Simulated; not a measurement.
`F[SiH2][SiH](F)F` + PH₃ → `F[SiH2]P` + `F[SiH2]F` at 298.15 K and 1 bar (cleavage of the Si–Si bond).

Program: an electronic-structure code. Geometries: PBE0-D4/def2-TZVP. ΔE: electronic, gas phase. CCSD(T)/CBS adds triple-zeta CCSD(T) − MP2 to the extrapolated MP2 energy (def2 sets, frozen cores). This one scheme is used for every species. Each species was taken in one conformer, which may not be the lowest.

```csv
species,CCSD(T)/CBS energy (Eh),H − E (kJ/mol),S (J/(mol·K))
`F[SiH2][SiH](F)F`,-879.52477,112.7,355.0
PH₃,-342.72256,73.1,210.2
`F[SiH2]P`,-732.27050,114.3,302.0
`F[SiH2]F`,-489.99391,72.2,262.5
```

H − E and S are ideal-gas, rigid-rotor, harmonic terms from PBE0-D4/def2-TZVP, for one conformer and one mirror image of each species. 1 Eh = 2625.50 kJ/mol, R = 8.31446 J/(mol·K).

Problem. By hand: ΔE, ΔH, ΔS and ΔG.

Solution. ΔE = (-732.27050) + (-489.99391) − (-879.52477) − (-342.72256) = -0.01708 Eh = -44.8 kJ/mol. Δ(H − E) = 114.3 + 72.2 − 112.7 − 73.1 = 0.7, so ΔH = -44.1 kJ/mol. ΔS = 302.0 + 262.5 − 355.0 − 210.2 = -0.7 J/(mol·K). ΔG = -44.1 − 298.15 × (-0.7)/1000 = -43.9 kJ/mol.

Problem. By hand: the equilibrium constant, and the temperature at which ΔG would vanish if ΔH and ΔS stayed fixed.

Solution. log₁₀ K = −ΔG/(RT ln 10) = 7.7. ΔG = 0 at ΔH/ΔS = 63000 K, far beyond where these terms or the molecules hold.

The number of gas molecules stays the same, so ΔS is small and ΔH decides. A doubt of 5 kJ/mol in ΔE shifts log₁₀ K by 0.9 here. Other conformers and mirror images would add mixing entropy, several J/(mol·K) or more a flexible species. Modes under 60 cm⁻¹, often nearly free rotors, make the harmonic entropy too high. These are equilibria of isolated gas molecules and say nothing of rates. Largest T1 diagnostic: 0.013 (customary marks: 0.02 for closed shells, 0.045 for open ones).

Wall-clock times of runs on species here (4 to 8 atoms): PBE0-D4/def2-TZVP relaxation (4 runs), 2.5 to 18 s each; PBE0-D4/def2-TZVP vibrational analysis (4 runs), 4.1 to 64 s each. They ran on 2 to 4 threads of various AMD EPYC and Arm Neoverse processors (where recorded). Some hosts were shared with other jobs. The program was a development build.
